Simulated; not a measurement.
The numbers below are computed, except where a source is named.
Species: Tl IV. Configuration: [Xe] 4f14 5d10.

Level of theory: Dirac Kohn-Sham, exchange-only PBE, spin-unpolarised, spherical densities, finite nucleus; Fermi nuclear charge, rms radius 5.4759 fm (a radial shooting solver on a logarithmic mesh with Libxc functionals).

Energy parts (eV):
| part | energy |
|---|---|
| total | -551755.07 |
| kinetic | 638920.10 |
| electron-nucleus | -1391700.47 |
| Hartree | 211261.05 |
| exchange | -10235.75 |

Orbitals (lengths in bohr, moments of r in powers of bohr; r(90%) holds 90 % of the orbital's charge):
| orbital | occ. | eigenvalue (eV) | <r^4> | r(90%) | <r^2> | small-component weight |
|---|---|---|---|---|---|---|
| 1s1/2 | 2 | -85462.72 | 3.762e-07 | 0.0299 | 0.0003691 | 9.51e-02 |
| 2s1/2 | 2 | -15227.98 | 0.00005419 | 0.107 | 0.005550 | 2.19e-02 |
| 2p1/2 | 2 | -14624.20 | 0.00003200 | 0.0934 | 0.003911 | 2.20e-02 |
| 2p3/2 | 4 | -12558.65 | 0.00005093 | 0.105 | 0.005095 | 1.94e-02 |
| 3s1/2 | 2 | -3655.590 | 0.001961 | 0.261 | 0.03599 | 7.35e-03 |
| 3p1/2 | 2 | -3382.035 | 0.001701 | 0.252 | 0.03273 | 7.30e-03 |
| 3p3/2 | 4 | -2922.854 | 0.002394 | 0.275 | 0.03909 | 6.55e-03 |
| 3d3/2 | 4 | -2469.420 | 0.001576 | 0.248 | 0.02987 | 6.44e-03 |
| 3d5/2 | 6 | -2371.338 | 0.001745 | 0.254 | 0.03159 | 6.24e-03 |
| 4s1/2 | 2 | -837.3740 | 0.04334 | 0.562 | 0.1732 | 2.52e-03 |
| 4p1/2 | 2 | -719.2926 | 0.04587 | 0.571 | 0.1760 | 2.42e-03 |
| 4p3/2 | 4 | -607.6338 | 0.06374 | 0.620 | 0.2077 | 2.13e-03 |
| 4d3/2 | 4 | -414.4414 | 0.07447 | 0.646 | 0.2171 | 1.93e-03 |
| 4d5/2 | 6 | -393.6069 | 0.08217 | 0.662 | 0.2281 | 1.86e-03 |
| 5s1/2 | 2 | -158.5622 | 1.079 | 1.25 | 0.8643 | 6.62e-04 |
| 4f5/2 | 6 | -144.2095 | 0.1337 | 0.740 | 0.2595 | 1.49e-03 |
| 4f7/2 | 8 | -139.6100 | 0.1415 | 0.751 | 0.2668 | 1.46e-03 |
| 5p1/2 | 2 | -118.8949 | 1.487 | 1.36 | 0.9996 | 5.75e-04 |
| 5p3/2 | 4 | -98.6389 | 2.186 | 1.50 | 1.208 | 4.85e-04 |
| 5d3/2 | 4 | -44.3951 | 6.940 | 2.00 | 2.025 | 2.99e-04 |
| 5d5/2 | 6 | -42.1016 | 8.000 | 2.07 | 2.171 | 2.79e-04 |
| 6s1/2 | 0 | -34.2573 | 43.15 | 3.17 | 5.447 | 1.11e-04 |
| 6p1/2 | 0 | -25.8162 | 79.47 | 3.69 | 7.364 | 8.12e-05 |
| 6p3/2 | 0 | -23.5076 | 108.7 | 3.99 | 8.665 | 7.01e-05 |

The highest occupied level is 5d5/2 at -42.102 eV. The density falls to 0.001 e/bohr^3 at r = 3.24 bohr. The electron density at the nucleus is 2.523e+06 e/bohr^3.

Run time: the calculation behind this took 0.16 s (wall time) on one thread (processor not recorded).
